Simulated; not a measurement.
The numbers below are computed, except where a source is named.
All-electron atom: Er IV in [Xe] 4f11.

Code: a radial shooting solver on a logarithmic mesh with Libxc functionals. Model: scalar-relativistic Kohn-Sham, XLYP, spin-polarised, spherical densities, finite nucleus; open shells are filled with parallel spins first (spin-orbit coupling, left out, can overturn this in heavy ions); Fermi nuclear charge, rms radius 5.2516 fm.

Energy parts (eV):
part                      energy
total                 -356065.25
kinetic                385981.29
electron-nucleus      -871629.19
Hartree                137156.51
exchange-correlation    -7573.86

Orbitals (lengths in bohr, moments of r in powers of bohr; r(max) is where P^2 peaks; r(90%) holds 90 % of the orbital's charge):
orbital  occ.  eigenvalue (eV)  r(90%)   r(max)      <r^2>
1s up       1        -57405.15  0.0369  0.01286  0.0005679
1s down     1        -57405.15  0.0369  0.01286  0.0005679
2s up       1        -9671.883   0.134  0.07323   0.008834
2s down     1        -9671.850   0.134  0.07323   0.008834
2p up       3        -8559.503   0.125  0.05955   0.007186
2p down     3        -8559.479   0.125  0.05955   0.007186
3s up       1        -2193.733   0.330   0.2072    0.05806
3s down     1        -2192.410   0.330   0.2072    0.05802
3p up       3        -1855.281   0.336   0.2039    0.05845
3p down     3        -1853.961   0.336   0.2038    0.05840
3d up       5        -1431.087   0.317   0.1664    0.04877
3d down     5        -1430.078   0.317   0.1663    0.04871
4s up       1        -460.5022   0.729   0.4737     0.2910
4s down     1        -457.6762   0.729   0.4737     0.2911
4p up       3        -349.0369   0.783   0.4951     0.3297
4p down     3        -346.2641   0.783   0.4950     0.3299
4d up       5        -199.6465   0.874   0.5112     0.3929
4d down     5        -196.9404   0.876   0.5112     0.3939
4f up       7         -36.3780    1.30   0.5048     0.7525
4f down     4         -33.9775    1.34   0.5061     0.7899
5s up       1         -82.4050    1.76    1.100      1.687
5s down     1         -81.1598    1.78    1.105      1.708
5p up       3         -55.6488    2.09    1.249      2.318
5p down     3         -54.7497    2.11    1.257      2.357

The highest occupied level is 4f down at -33.977 eV. The spin density at the nucleus is 0.607 e/bohr^3 (1s 0.006, 2s -0.686, 3s -9.694, 4s 2.569, 5s 8.412).

Cost: the calculation behind this took 0.27 s on one thread (processor not recorded).
